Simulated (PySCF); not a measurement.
## Vertical excitation energies

Compound: C3H6GeO3.
SMILES: `C[C](=O)[GeH2][C](=O)O`

Computed with TDDFT wB97X-D/def2-SVPD, vertical, gas phase, core orbitals frozen in the response (PySCF). Geometry: PBE0-D3(BJ)/def2-SVP, one conformer, isolated molecule. Relativistic effects, spin–orbit coupling among them, are left out although an element past zinc is present. Torsions of this conformer, `[CH3:1][C:2](=[O:3])[GeH2:4][C:5](=[O:6])[OH:7]`: C1–C2–Ge4–C5 -56°, C2–Ge4–C5–O6 39°, H–O7–C5–Ge4 180°.

```json
{"state": "S1", "E (eV)": "3.68", "E (kJ/mol)": "355", "λ (nm)": "336.8", "f": "0.0022", "main configurations (H = HOMO, L = LUMO)": "H→L (83%), H→L+1 (12%)"}
{"state": "S2", "E (eV)": "5.22", "E (kJ/mol)": "504", "λ (nm)": "237.5", "f": "0.0062", "main configurations (H = HOMO, L = LUMO)": "H-1→L+1 (49%), H-1→L (33%), H→L+1 (9%)"}
{"state": "S3", "E (eV)": "5.97", "E (kJ/mol)": "576", "λ (nm)": "207.6", "f": "0.026", "main configurations (H = HOMO, L = LUMO)": "H→L+1 (75%), H→L (10%)"}
{"state": "S4", "E (eV)": "6.74", "E (kJ/mol)": "651", "λ (nm)": "183.9", "f": "0.023", "main configurations (H = HOMO, L = LUMO)": "H-1→L (44%), H-1→L+1 (26%), H→L+2 (17%)"}
{"state": "S5", "E (eV)": "6.87", "E (kJ/mol)": "663", "λ (nm)": "180.5", "f": "0.098", "main configurations (H = HOMO, L = LUMO)": "H→L+2 (34%), H→L+3 (32%), H-1→L+1 (11%)"}
{"state": "S6", "E (eV)": "7.07", "E (kJ/mol)": "682", "λ (nm)": "175.3", "f": "0.084", "main configurations (H = HOMO, L = LUMO)": "H→L+4 (66%), H→L+2 (19%)"}
{"state": "S7", "E (eV)": "7.37", "E (kJ/mol)": "711", "λ (nm)": "168.3", "f": "0.147", "main configurations (H = HOMO, L = LUMO)": "H→L+3 (24%), H→L+5 (19%), H→L+4 (17%)"}
{"state": "S8", "E (eV)": "7.60", "E (kJ/mol)": "733", "λ (nm)": "163.2", "f": "0.087", "main configurations (H = HOMO, L = LUMO)": "H-1→L+2 (62%), H→L+5 (9%), H-3→L (8%)"}
{"state": "S9", "E (eV)": "7.71", "E (kJ/mol)": "744", "λ (nm)": "160.8", "f": "0.038", "main configurations (H = HOMO, L = LUMO)": "H-5→L (26%), H-3→L (18%), H-2→L (16%)"}
{"state": "S10", "E (eV)": "7.81", "E (kJ/mol)": "753", "λ (nm)": "158.8", "f": "0.016", "main configurations (H = HOMO, L = LUMO)": "H→L+7 (63%), H→L+6 (14%), H→L+5 (10%)"}
```

Triplets, Tamm–Dancoff:

```json
{"state": "T1", "E (eV)": "3.10", "λ (nm)": "399.8", "main configurations (H = HOMO, L = LUMO)": "H→L (83%), H→L+1 (12%)"}
{"state": "T2", "E (eV)": "4.62", "λ (nm)": "268.5", "main configurations (H = HOMO, L = LUMO)": "H-1→L+1 (50%), H-1→L (32%), H→L+1 (9%)"}
{"state": "T3", "E (eV)": "5.68", "λ (nm)": "218.2", "main configurations (H = HOMO, L = LUMO)": "H→L+1 (66%), H→L (9%)"}
{"state": "T4", "E (eV)": "5.94", "λ (nm)": "208.9", "main configurations (H = HOMO, L = LUMO)": "H-4→L (43%), H-1→L+1 (9%), H-1→L (9%)"}
```

The lowest singlet lies at 3.68 eV (337 nm, ultraviolet) and is very weak; its leading configuration is HOMO→LUMO (83%). The strongest level in the table is S7 at 7.37 eV (168 nm, f = 0.147). Löwdin shares by element: HOMO oxygen 48% or more, carbon 27% or more, germanium 14%; LUMO carbon 38% or more, oxygen 25% or more, germanium 13% (atoms not listed hold the other 24%). Weighted by f, the mean energy of these states is 7.17 eV. The listed states span 4.13 eV, and the widest gap between neighbours is 1.54 eV (S1 to S2). Orbital energies (eV): HOMO-3 -11.98, HOMO-2 -11.80, HOMO-1 -10.10, HOMO -8.93, LUMO 0.44, LUMO+1 1.10, LUMO+2 1.60. The vertical ionisation energy (ΔSCF) is 9.16 eV, 1.36 eV above S10. The window holds the lowest 10 singlets.

Run time: the TDDFT wB97X-D/def2-SVPD run behind this (13 atoms in its input) took 2.6 min (wall time) on one thread of Arm Neoverse V2, with a peak memory of 1.1 GiB. The host was shared with other jobs, which can slow a run.
